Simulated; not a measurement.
Species: Th3+. Configuration: [Rn] 7s1 (not the ground configuration). Calculated with a radial shooting solver on a logarithmic mesh with Libxc functionals: scalar-relativistic Kohn-Sham, r2SCAN, spin-unpolarised, spherical densities, finite nucleus; meta-GGA in the generalised Kohn-Sham scheme; Fermi nuclear charge, rms radius 5.7848 fm.

Normalised radial functions P(r) = r R(r), r in bohr:

r	4f	6p	7s
0.0007684	0.0000	0.0013	0.0236
0.00105	0.0000	0.0022	0.0290
0.001446	0.0000	0.0036	0.0353
0.001975	0.0000	0.0060	0.0421
0.00272	0.0000	0.0099	0.0490
0.003745	0.0000	0.0163	0.0548
0.005117	0.0000	0.0262	0.0577
0.007047	0.0001	0.0418	0.0551
0.009704	0.0003	0.0647	0.0433
0.01326	0.0009	0.0945	0.0200
0.01826	0.0028	0.1297	-0.0162
0.02494	0.0082	0.1580	-0.0568
0.03435	0.0235	0.1587	-0.0852
0.0473	0.0639	0.1005	-0.0722
0.06462	0.1563	-0.0256	-0.0037
0.08899	0.3532	-0.1771	0.0915
0.1226	0.6977	-0.2170	0.1158
0.1674	1.1531	-0.0367	0.0015
0.2306	1.5821	0.2525	-0.1540
0.315	1.7103	0.2790	-0.1141
0.4338	1.3998	-0.1112	0.1361
0.5974	0.8251	-0.4718	0.2341
0.8161	0.3391	-0.2467	-0.0418
1.124	0.0838	0.4334	-0.3570
1.535	0.0118	0.8695	-0.2230
2.114	0.0007	0.7413	0.2937
2.912	0.0000	0.3440	0.6480
3.978	0.0000	0.0887	0.5512
5.478	0.0000	0.0114	0.2220
7.544	0.0000	0.0006	0.0378
10.31	0.0000	0.0000	0.0024

4f: eigenvalue -357.33 eV, 0 radial nodes, <r> = 0.370 bohr, 90 % of the charge inside 0.576 bohr. 6p: eigenvalue -47.456 eV, 4 radial nodes at r = 0.0612, 0.174, 0.403, 0.925 bohr, <r> = 1.83 bohr, 90 % of the charge inside 2.60 bohr. 7s: eigenvalue -22.344 eV, 6 radial nodes at r = 0.0160, 0.0654, 0.168, 0.369, 0.789, 1.78 bohr, <r> = 3.35 bohr, 90 % of the charge inside 4.70 bohr.

Run time: the run behind this took 0.17 s (wall time) on one thread (processor not recorded).
